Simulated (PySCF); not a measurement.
TDDFT excited states: C2H10AlB

Compound: AlMe2(k2-BH4), C2H10AlB.
Cartesian coordinates in Å at the PBE0-D3(BJ)/def2-SVP level; atoms count from 1:
```
atom  x, y, z in Å
Al1    0.127   -0.098    0.093
C2    -0.361   -0.657    1.893
H3    -0.445   -1.755    1.952
H4    -1.324   -0.232    2.214
H5     0.403   -0.361    2.632
C6     1.767   -0.525   -0.866
H7     1.773   -0.124   -1.891
H8     1.913   -1.616   -0.929
H9     2.650   -0.120   -0.342
B10   -1.344    1.120   -0.970
H11   -2.381    1.420   -0.425
H12   -1.123    1.496   -2.098
H13   -1.284   -0.162   -0.985
H14   -0.391    1.568   -0.235
```

Computed, not measured: TDDFT CAM-B3LYP/def2-SVPD, vertical, gas phase, core orbitals frozen in the response (PySCF).

Task: List the vertical singlet excitations with oscillator strengths and describe the spectrum.

Result: 

| state | E (eV) | λ (nm) | ν̃ (cm⁻¹) | f | main configurations (H = HOMO, L = LUMO) |
| --- | --- | --- | --- | --- | --- |
| S1 | 6.51 | 190.5 | 52480 | 0.0002 | H→L+1 (98%) |
| S2 | 6.94 | 178.6 | 56000 | 0.126 | H→L (94%) |
| S3 | 7.46 | 166.3 | 60130 | 0.0012 | H-1→L+1 (96%) |
| S4 | 7.83 | 158.4 | 63140 | 0.105 | H-1→L (81%), H→L+3 (13%) |
| S5 | 8.00 | 155.1 | 64480 | 0.0000 | H-2→L+1 (95%) |
| S6 | 8.22 | 150.8 | 66320 | 0.0048 | H→L+2 (62%), H→L+4 (16%), H-2→L (13%) |
| S7 | 8.49 | 146.0 | 68510 | 0.013 | H-2→L (67%), H-2→L+2 (12%) |
| S8 | 8.50 | 145.8 | 68570 | 0.011 | H→L+3 (75%), H-1→L (11%) |
| S9 | 9.07 | 136.7 | 73180 | 0.023 | H→L+4 (55%), H→L+2 (13%), H→L+5 (13%) |
| S10 | 9.19 | 134.9 | 74120 | 0.027 | H-3→L+1 (50%), H-1→L+2 (30%) |
| S11 | 9.22 | 134.5 | 74350 | 0.050 | H→L+8 (28%), H-1→L+3 (23%), H→L+11 (15%) |
| S12 | 9.26 | 133.8 | 74710 | 0.139 | H-1→L+2 (44%), H-3→L+1 (29%) |
| S13 | 9.27 | 133.7 | 74810 | 0.0027 | H→L+6 (70%), H→L+10 (18%) |
| S14 | 9.30 | 133.4 | 74970 | 0.021 | H-3→L (74%) |

Triplets (Tamm–Dancoff): T1 6.21 eV, H→L+1 (96%); T2 6.55 eV, H→L (85%); T3 7.04 eV, H-1→L+1 (93%); T4 7.43 eV, H-1→L (68%), H→L+3 (16%).

The lowest singlet comes at 191 nm (628 kJ/mol) in the vacuum ultraviolet; it is dark (f under 0.0005); its leading configuration is HOMO→LUMO+1 (98%). The most intense listed level is S12 at 9.26 eV (134 nm, f = 0.139), 2.76 eV above S1. S7/S8 lie within about 0.01 eV of each other. Löwdin shares by element: HOMO carbon 55%, aluminium 18% (atoms not listed hold the other 27%); LUMO aluminium 56%, carbon 11%, boron 8% (atoms not listed hold the other 25%). The listed states span 2.79 eV, and the widest gap between neighbours is 0.57 eV (S8 to S9). The oscillator strengths of these states sum to 0.526; summed over the whole spectrum of an exact calculation they would give the number of electrons, 40 (Thomas–Reiche–Kuhn). Weighted by f, the mean energy of these states is 8.35 eV. Orbitals of the list HOMO-3 to LUMO+2 that lie within 0.01 eV of each other are written together with a slash and their weights summed (≥ marks a lower bound); for degenerate orbitals outside that list single weights are arbitrary. Only the lowest 15 singlets were computed, as vertical energies without vibronic structure. The highest level found (9.51 eV, f 0.0032 so far) is left out, since the window may have cut off a degenerate partner.

Timing: the TDDFT CAM-B3LYP/def2-SVPD run behind this (14 atoms in its input) took 24 s of wall time on one thread of Arm Neoverse V1, with a peak memory of 0.82 GiB. The host was shared with other jobs.
